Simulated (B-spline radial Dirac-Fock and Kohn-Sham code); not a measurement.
**How the binding energies of N⁴⁺ add up**

System: N⁴⁺, [He] 2s1, inside a Watson sphere of charge -4 and radius 2.4 Å (a model of the Madelung potential; inside it an electron's potential energy is raised by 24.0 eV); nuclear rms radius 2.5582 fm (A = 14).

These are calculated numbers from an atomic code on a B-spline grid; the model is Dirac-Fock (average of configuration) total-energy differences with a finite nucleus, the Breit interaction including its frequency dependence, and self-energy and vacuum-polarisation corrections. No correlation. Energies are counted from the vacuum level. Subshells whose hole state is unreliable or did not converge are left out.

All terms are in eV, carry their sign (relaxation lowers the binding energy) and add up to the binding energy; ⟨r⟩ is the mean radius of the orbital in the initial state.

```tsv
subshell	−ε (Koopmans)	relaxation	Breit	self-energy	vacuum polarisation	binding energy	⟨r⟩ (bohr)
L1	73.78	0.00	-0.01	0.00	0.00	73.76	1.052
```
